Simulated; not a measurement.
Q: These are the eigenvalues of the occupied orbitals of an atom or ion with whole-number occupations (eV). Calculated with a radial shooting solver on a logarithmic mesh with Libxc functionals: scalar-relativistic Kohn-Sham, PBE, spin-unpolarised, spherical densities, point nucleus.

| orbital | eigenvalue |
|---|---|
| 1s | -141185.9 |
| 2s | -28614.12 |
| 2p | -23396.13 |
| 3s | -8686.264 |
| 3p | -7259.843 |
| 3d | -6180.947 |
| 4s | -3485.391 |
| 4p | -3001.925 |
| 4d | -2581.734 |
| 4f | -2176.591 |

Which element is it, and in what charge state? The configuration may be excited.

A: Z = 99, einsteinium, charge +44: Es44+ in [Kr] 4d10 4f9. The list shows which subshells hold electrons but not how many an open one holds; the 1s level, -5188.5 hartree, gives Z - s = 101.9 by -(Z - s)^2/2, which with screening and relativity narrows Z to a few neighbours, and the depths of the outer levels then fix element, charge and occupations together.

The calculation behind this needed 0.12 s of wall time on one thread (processor not recorded).
